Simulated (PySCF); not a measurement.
# Telling settings apart by their effects on PBE0/cc-pVTZ results

PySCF (NMR shieldings with GIAOs, density fitting), isolated neutral molecules in closed-shell states, PBE0-D3(BJ)/def2-SVP geometries kept fixed through all settings. All basis functions are spherical. Starting from PBE0/cc-pVTZ, one thing was changed at a time: the basis to pcSseg-0, the basis to pcSseg-2, the basis to 6-31G.

Changes against PBE0/cc-pVTZ in 7 molecules:

```json
{"molecule": "FC(F)(F)[C@H]1C[SiH2]1", "changed to": "pcSseg-0", "HOMO energy (eV)": "-0.45", "mean 1H shielding (ppm)": "+1.25", "mean 13C shielding (ppm)": "+0.2"}
{"molecule": "FC(F)(F)[C@H]1C[SiH2]1", "changed to": "pcSseg-2", "HOMO energy (eV)": "-0.06", "mean 1H shielding (ppm)": "-0.07", "mean 13C shielding (ppm)": "-4.6"}
{"molecule": "FC(F)(F)[C@H]1C[SiH2]1", "changed to": "6-31G", "HOMO energy (eV)": "-0.13", "mean 1H shielding (ppm)": "+1.35", "mean 13C shielding (ppm)": "+12.6"}
{"molecule": "BC[SiH2]Cl", "changed to": "pcSseg-0", "HOMO energy (eV)": "-0.13", "mean 1H shielding (ppm)": "+1.20", "mean 13C shielding (ppm)": "+9.5"}
{"molecule": "BC[SiH2]Cl", "changed to": "pcSseg-2", "HOMO energy (eV)": "-0.04", "mean 1H shielding (ppm)": "0.00", "mean 13C shielding (ppm)": "-4.2"}
{"molecule": "BC[SiH2]Cl", "changed to": "6-31G", "HOMO energy (eV)": "+0.04", "mean 1H shielding (ppm)": "+1.19", "mean 13C shielding (ppm)": "+17.7"}
{"molecule": "C=C([SiH3])C(F)(F)F", "changed to": "pcSseg-0", "HOMO energy (eV)": "-0.24", "mean 1H shielding (ppm)": "+1.19", "mean 13C shielding (ppm)": "-3.0"}
{"molecule": "C=C([SiH3])C(F)(F)F", "changed to": "pcSseg-2", "HOMO energy (eV)": "-0.07", "mean 1H shielding (ppm)": "-0.06", "mean 13C shielding (ppm)": "-8.5"}
{"molecule": "C=C([SiH3])C(F)(F)F", "changed to": "6-31G", "HOMO energy (eV)": "+0.03", "mean 1H shielding (ppm)": "+1.30", "mean 13C shielding (ppm)": "+18.4"}
{"molecule": "C[O+]([BH2-]F)CF", "changed to": "pcSseg-0", "HOMO energy (eV)": "+0.14", "mean 1H shielding (ppm)": "+0.96", "mean 13C shielding (ppm)": "+0.9"}
{"molecule": "C[O+]([BH2-]F)CF", "changed to": "pcSseg-2", "HOMO energy (eV)": "-0.05", "mean 1H shielding (ppm)": "-0.05", "mean 13C shielding (ppm)": "-6.1"}
{"molecule": "C[O+]([BH2-]F)CF", "changed to": "6-31G", "HOMO energy (eV)": "+0.18", "mean 1H shielding (ppm)": "+0.96", "mean 13C shielding (ppm)": "+15.5"}
{"molecule": "FC(F)[C@@]1(F)C[SiH2]1", "changed to": "pcSseg-0", "HOMO energy (eV)": "-0.36", "mean 1H shielding (ppm)": "+1.17", "mean 13C shielding (ppm)": "+1.2"}
{"molecule": "FC(F)[C@@]1(F)C[SiH2]1", "changed to": "pcSseg-2", "HOMO energy (eV)": "-0.08", "mean 1H shielding (ppm)": "-0.06", "mean 13C shielding (ppm)": "-5.7"}
{"molecule": "FC(F)[C@@]1(F)C[SiH2]1", "changed to": "6-31G", "HOMO energy (eV)": "-0.10", "mean 1H shielding (ppm)": "+1.29", "mean 13C shielding (ppm)": "+14.3"}
{"molecule": "B[C@H]1C=C1B(Cl)Cl", "changed to": "pcSseg-0", "HOMO energy (eV)": "-0.42", "mean 1H shielding (ppm)": "+0.90", "mean 13C shielding (ppm)": "+1.0"}
{"molecule": "B[C@H]1C=C1B(Cl)Cl", "changed to": "pcSseg-2", "HOMO energy (eV)": "-0.04", "mean 1H shielding (ppm)": "-0.02", "mean 13C shielding (ppm)": "-7.2"}
{"molecule": "B[C@H]1C=C1B(Cl)Cl", "changed to": "6-31G", "HOMO energy (eV)": "-0.06", "mean 1H shielding (ppm)": "+0.80", "mean 13C shielding (ppm)": "+17.8"}
{"molecule": "FC/C(F)=C(\\F)[SiH3]", "changed to": "pcSseg-0", "HOMO energy (eV)": "-0.17", "mean 1H shielding (ppm)": "+1.24", "mean 13C shielding (ppm)": "-2.2"}
{"molecule": "FC/C(F)=C(\\F)[SiH3]", "changed to": "pcSseg-2", "HOMO energy (eV)": "-0.11", "mean 1H shielding (ppm)": "-0.06", "mean 13C shielding (ppm)": "-8.3"}
{"molecule": "FC/C(F)=C(\\F)[SiH3]", "changed to": "6-31G", "HOMO energy (eV)": "+0.02", "mean 1H shielding (ppm)": "+1.37", "mean 13C shielding (ppm)": "+18.0"}
```

For `[BH3-][O+](C)C(F)F` the PBE0/cc-pVTZ run gave HOMO energy -8.17 eV, mean 1H shielding 27.43 ppm, mean 13C shielding 95.6 ppm. The changed runs lost their labels:

```tsv
run	HOMO energy (eV)	mean 1H shielding (ppm)	mean 13C shielding (ppm)
A	-8.20	27.37	89.3
B	-8.15	28.29	93.4
C	-7.98	28.27	109.9
```

Q: Which run belongs to which change?

A: A: pcSseg-2; B: pcSseg-0; C: 6-31G.

```tsv
run	change of HOMO energy (eV), here / mean of the others	change of mean 1H shielding (ppm), here / mean of the others	change of mean 13C shielding (ppm), here / mean of the others	next best match
A	-0.03 / -0.06	-0.06 / -0.05	-6.3 / -6.4	pcSseg-0
B	+0.02 / -0.23	+0.86 / +1.13	-2.2 / +1.1	pcSseg-2
C	+0.19 / 0.00	+0.84 / +1.18	+14.3 / +16.3	pcSseg-0
```

Each run is given to the change whose mean effect on the other molecules lies nearest, every quantity measured in units of its scatter between molecules.

Q: Would one quantity have been enough? Give each run to the change with the nearest mean effect on that quantity alone.

A: mean 13C shielding: 3 of 3 runs rightly; mean 1H shielding: 2 of 3 runs rightly; HOMO energy: 1 of 3 runs rightly.

Only sets that this rule tells apart clearly are shown.

Wall-clock times with 10 to 13 atoms in the input: PBE0/pcSseg-0 NMR shielding (8 runs), 3.8 to 6.6 s each; PBE0/6-31G NMR shielding (8 runs), 4.5 to 7.7 s each; PBE0/cc-pVTZ NMR shielding (8 runs), 20 to 45 s each; PBE0/pcSseg-2 NMR shielding (8 runs), 22 to 61 s each. They ran on one thread of various Arm Neoverse and Intel Xeon processors. Each time covers all that its run computed. The hosts were shared with other jobs, which can slow a run.
